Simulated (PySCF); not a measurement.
C5H6N, SMILES c1cc[nH+]cc1, charge +1.

Geometry optimised at PBE0-D3(BJ)/def2-SVP. The isomer is the one that the SMILES or the coordinates give; other isomers of the formula were not compared.

Vertical ionisation energy (IE) and electron affinity (EA) in eV. Rows of orbital energies are one-electron estimates. Where ΔSCF, EOM or ADC give a negative EA the extra electron is unbound and the value depends on the basis.

```csv
level,IE,EA
"−ε(HOMO), −ε(LUMO), PBE0/def2-TZVP (PySCF)",13.38,7.00
"−ε(HOMO), −ε(LUMO), PBE/def2-TZVP (PySCF)",(withheld),(withheld)
```

Question: Fill in the missing entries. (Estimate from the structure and the level; the computed values follow.)

Answer: 
- −ε(HOMO), −ε(LUMO), PBE/def2-TZVP (PySCF), IE: 12.42
- −ε(HOMO), −ε(LUMO), PBE/def2-TZVP (PySCF), EA: 7.92
